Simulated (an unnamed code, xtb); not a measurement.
Pulling on the C4–H5 bond in CH4GeO (SMILES C[O][GeH]) (multiplicity 1 held, fragments rigid). Energies count from the point at 1.093 Å.
Geometry at that point (charge 0, multiplicity 1):
```xyz
7

Ge    -0.309    -0.440     0.613
H     -1.339    -0.762    -0.602
O      0.736     0.653    -0.336
C      0.602     1.034    -1.695
H      0.500     2.120    -1.757
H      1.502     0.741    -2.242
H     -0.270     0.564    -2.161
```

```json
[
 {"level": "GFN2-xTB", "energy at R = 3.497 Å (kcal/mol)": "122.07", "cost": "-"},
 {"level": "R-HF/cc-pVDZ", "energy at R = 3.497 Å (kcal/mol)": "180.71", "cost": "-"},
 {"level": "U-HF/cc-pVDZ", "energy at R = 3.497 Å (kcal/mol)": "85.02", "cost": "-"},
 {"level": "R-MP2/cc-pVDZ", "energy at R = 3.497 Å (kcal/mol)": "139.40", "cost": "-"},
 {"level": "U-MP2/cc-pVDZ", "energy at R = 3.497 Å (kcal/mol)": "104.34", "cost": "-"},
 {"level": "R-SCS-MP2/cc-pVDZ", "energy at R = 3.497 Å (kcal/mol)": "133.47", "cost": "-"},
 {"level": "U-SCS-MP2/cc-pVDZ", "energy at R = 3.497 Å (kcal/mol)": "105.99", "cost": "-"},
 {"level": "R-CCSD/cc-pVDZ", "energy at R = 3.497 Å (kcal/mol)": "118.69", "cost": "-"},
 {"level": "U-CCSD/cc-pVDZ", "energy at R = 3.497 Å (kcal/mol)": "104.56", "cost": "-"},
 {"level": "R-CCSD(T)/cc-pVDZ", "energy at R = 3.497 Å (kcal/mol)": "90.45", "cost": "-"},
 {"level": "U-CCSD(T)/cc-pVDZ", "energy at R = 3.497 Å (kcal/mol)": "104.74", "cost": "-"},
 {"level": "CASSCF(2,2)/cc-pVDZ", "energy at R = 3.497 Å (kcal/mol)": "96.52", "cost": "-"},
 {"level": "SC-NEVPT2 on CASSCF(2,2)/cc-pVDZ", "energy at R = 3.497 Å (kcal/mol)": "102.87", "cost": "×1"},
 {"level": "FIC-NEVPT4(SD) on CASSCF(2,2)/cc-pVDZ", "energy at R = 3.497 Å (kcal/mol)": "104.25", "cost": "×1"},
 {"level": "FIC-MRCISD on CASSCF(2,2)/cc-pVDZ", "energy at R = 3.497 Å (kcal/mol)": "103.58", "cost": "-"},
 {"level": "FIC-MRCISD+Q on CASSCF(2,2)/cc-pVDZ", "energy at R = 3.497 Å (kcal/mol)": "104.32", "cost": "×1"}
]
```

The rows run from 85.02 (U-HF/cc-pVDZ) to 180.71 kcal/mol (R-HF/cc-pVDZ). In cc-pVDZ the value moves U-HF 85.02, U-MP2 104.34, U-CCSD 104.56, U-CCSD(T) 104.74, a shift of 19.73 from U-HF to U-CCSD(T). At this long bond restricted coupled cluster breaks down: R-CCSD (118.69) ends too high and R-CCSD(T) (90.45) falls too low, against 104.32 kcal/mol from FIC-MRCISD+Q, which is a failure of the method on a closed-shell reference and not the bond's true energy.

R- and RO- levels are restricted; in cc, def2 and unpolarised 6-31G sets they are followed outwards from rest. U- levels take the lowest unrestricted solution at each point, which mixes spins at long bonds. Active spaces are followed from a long bond inwards. Levels need not reach the same state.

Frozen-core correlation. Filled d and f shells under p-block atoms count as core.

Doubts at one or more of the structures used: a restricted determinant that unrestricted orbitals would lower (R-HF/cc-pVDZ, R-MP2/cc-pVDZ, R-SCS-MP2/cc-pVDZ, R-CCSD/cc-pVDZ, R-CCSD(T)/cc-pVDZ); a spin-contaminated determinant (U-HF/cc-pVDZ, U-MP2/cc-pVDZ, U-SCS-MP2/cc-pVDZ, U-CCSD/cc-pVDZ, U-CCSD(T)/cc-pVDZ); other coupled-cluster roots lie near (R-CCSD/cc-pVDZ, R-CCSD(T)/cc-pVDZ); T1 above 0.05 (R-CCSD/cc-pVDZ, R-CCSD(T)/cc-pVDZ).

The values were computed with the unnamed code (Gaussian basis) for Hartree–Fock, density functionals and correlated methods; xtb for the GFN methods. Each number belongs to the level named beside it. The GFN methods have no spin term and hold the electronic entropy of 300 K.

Costs are rough ratios of core time to FIC-NEVPT4(SD) on CASSCF(2,2)/cc-pVDZ (about 4 s over the structures, on one shared machine); a dash marks a level with no comparable run of its own.

The unnamed code is a quantum-chemistry and plane-wave program.
